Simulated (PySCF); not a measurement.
B(H)2(Me)(PH3) (CH₈BP), SMILES BC.P (of its parts, which are bonded in the computed structure), neutral, multiplicity 1.

The structure is a stationary point at B3LYP-D3(BJ)/def2-SVP.

All values below come from TDA-CAM-B3LYP/def2-SVPD in PySCF.

Vertical excitations. Isolated molecule, no solvent. State labels are in the subgroup Cs.

| state | symmetry | energy (eV) | λ (nm) | f | main pairs |
|---|---|---|---|---|---|
| S1 | A" | 7.41 | 167 | 0.008 | HOMO→LUMO 73 %, HOMO→LUMO+1 25 % |
| S2 | A' | 7.52 | 165 | 0.008 | HOMO−1→LUMO 55 %, HOMO−1→LUMO+1 36 % |
| S3 | A" | 7.57 | 164 | 0.001 | HOMO→LUMO+1 70 %, HOMO→LUMO 22 % |
| S4 | A' | 7.62 | 163 | 0.025 | HOMO−1→LUMO+1 40 %, HOMO−1→LUMO 27 %, HOMO→LUMO+2 18 %, HOMO−2→LUMO 7 % |
| S5 | A' | 7.86 | 158 | 0.059 | HOMO−2→LUMO 65 %, HOMO−2→LUMO+1 22 % |
| S6 | A" | 7.86 | 158 | 0.037 | HOMO−1→LUMO+2 70 %, HOMO−2→LUMO+2 14 % |
| S7 | A' | 8.02 | 155 | 0.043 | HOMO→LUMO+2 56 %, HOMO−2→LUMO+1 10 %, HOMO−2→LUMO 10 %, HOMO−2→LUMO+3 9 % |
| S8 | A" | 8.04 | 154 | 0.006 | HOMO→LUMO+3 76 %, HOMO−1→LUMO+2 12 % |
| S9 | A' | 8.05 | 154 | 0.017 | HOMO−2→LUMO+1 59 %, HOMO−1→LUMO+3 12 %, HOMO−2→LUMO 9 % |
| S10 | A" | 8.23 | 151 | 0.002 | HOMO−2→LUMO+2 81 % |
| T1 | A' | 6.91 | 179 | 0 | HOMO−1→LUMO+1 59 %, HOMO−2→LUMO+1 20 % |
| T2 | A" | 7.03 | 176 | 0 | HOMO−1→LUMO+2 61 %, HOMO−2→LUMO+2 16 % |
| T3 | A' | 7.25 | 171 | 0 | HOMO−1→LUMO 57 %, HOMO→LUMO+2 21 %, HOMO−2→LUMO 13 % |
| T4 | A" | 7.28 | 170 | 0 | HOMO→LUMO 59 %, HOMO→LUMO+1 33 % |
Triplets are in the Tamm–Dancoff approximation.
